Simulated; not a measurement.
`C=[CH][Al]([OH])[OH]`. Charge 0, multiplicity 1. The geometry is a stationary point of PBE0-D4/def2-TZVP. It is one conformer, not always the lowest.

```xyz
10

C    -0.548    1.706   -0.634
C     0.432    0.801   -0.649
Al    0.322   -0.874    0.306
O    -1.035   -1.351    1.205
O     1.645   -1.927    0.249
H    -1.472    1.553   -0.081
H    -0.485    2.651   -1.170
H     1.319    1.049   -1.232
H    -1.833   -0.839    1.307
H     1.656   -2.769    0.700
```

Question: What is the dipole moment at ωB97M-V/def2-TZVPP? (Estimate.)

Answer: the program gave: 1.42 D, with components (-1.20, 0.74, 0.17) D in this frame, pointing from negative to positive charge.

Question: And with PBE, r2SCAN, B3LYP? (Estimate.)

Answer: Computed: PBE 1.34 D, r2SCAN 1.39 D, B3LYP 1.42 D.

Question: Give the Mulliken charges with ωB97M-V, r2SCAN, PBE in def2-TZVPP. (Best estimate.)

Answer: the program gave:
```tsv
atom	ωB97M-V	r2SCAN	PBE
C1	-0.19	-0.12	-0.18
C2	-0.31	-0.30	-0.23
Al3	0.67	0.70	0.54
O4	-0.40	-0.44	-0.37
O5	-0.39	-0.43	-0.37
H6	0.08	0.05	0.07
H7	0.11	0.07	0.10
H8	0.11	0.08	0.10
H9	0.15	0.18	0.17
H10	0.16	0.19	0.18
```

B3LYP here is the variant with VWN-RPA as its local correlation; programs differ in this.

Wall-clock times of runs on this molecule (10 atoms): PBE0-D4/def2-TZVPP single point, 2.5 s; wB97M-V/def2-TZVPP single point, 10 s; PBE0-D4/def2-TZVP relaxation, 22 s. They ran on 4 threads of Arm Neoverse V1. The hosts were shared, so the times are rough. The program was a development build.
